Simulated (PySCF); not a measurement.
How methods differ on the ionisation energy of At⁺

At⁺ [Xe] 4f14 5d10 6s2 6p4 (3P) → At²⁺ [Xe] 4f14 5d10 6s2 6p3 (4S), as a difference of total energies. Calculation: PySCF 2.14, in aug-cc-pwCVDZ-PP with ECP60MDF (6s5p4d1f, 48 functions); a scalar-relativistic core potential. Correlated levels: valence and next inner shell: nothing frozen outside the core potential. The calculations carry no spin-orbit coupling.

```tsv
method	ionisation energy (eV)
UHF	16.595
MP2 (valence and next inner shell)	17.144
SCS-MP2 (valence and next inner shell)	17.104
CCSD (valence and next inner shell)	17.130
CCSD(T) (valence and next inner shell)	17.152
```

Problem. How much does correlation contribute at CCSD(T) (valence and next inner shell)?

Solution. 17.152 − (16.595) = 0.557 eV, measured against UHF.

Spin-orbit coupling is strong in these open shells (close to jj coupling). The scalar numbers leave it out and a first-order estimate fails, so it can dominate the gap to the real levels.

Errors of the correlated levels include the incompleteness of this basis.

For comparison: 17.88 ± 0.02 eV (semi-empirical (NIST evaluation); NIST Atomic Spectra Database, ionization energies).
